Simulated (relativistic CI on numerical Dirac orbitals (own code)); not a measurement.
Method of calculation: Dirac-Coulomb-Breit CI, KLI orbitals optimised for each configuration, model QED (radiative potential, 1s self-energy scaled to tabulated hydrogen-like ionisation energies), unscaled Slater integrals (own radial code, finite nucleus).

The strongest absorption lines from the ground level of an ion, among the configurations computed and to levels below about 3280 eV (vacuum wavelength in nm, gf): 0.38866 (2.4), 0.38999 (4.3), 0.38999 (5.3), 0.39095 (0.77), 0.39191 (1.8), 0.41690 (0.52), 0.42147 (0.93), 2.0369 (0.71).

Question: Which ion is it?
A. Os⁴⁹⁺
B. Tl⁵⁴⁺
C. Rn⁵⁹⁺
D. Rn⁶¹⁺

Answer: C. Rn⁵⁹⁺ has 27 electrons and the ground level 3s²3p⁶3d⁹ ²D5/2; the strongest line goes to 3s²3p⁶3d⁸4f ²F°7/2. The pattern of lines fixes the number of electrons, and along that sequence the line energies rise steadily with the charge (about as its square where n changes within one kind of shell, about linearly where n is kept but much faster in heavy ions where fine structure, which grows about as Z⁴, sets the gap, and irregularly where shells cross), which fixes Z. Configurations outside the model, such as inner-shell arrays, can give stronger lines. At this charge energies of transitions that change n are usually good to better than 1 %, and those within a shell (Δn = 0) to a few per cent.

LS names give the leading component of a level, which can be under half, so a name can repeat, a term be missing and a line seem to break the LS rules.

Run time: the run behind this needed 0.74 s (wall time) on one thread (processor not recorded).
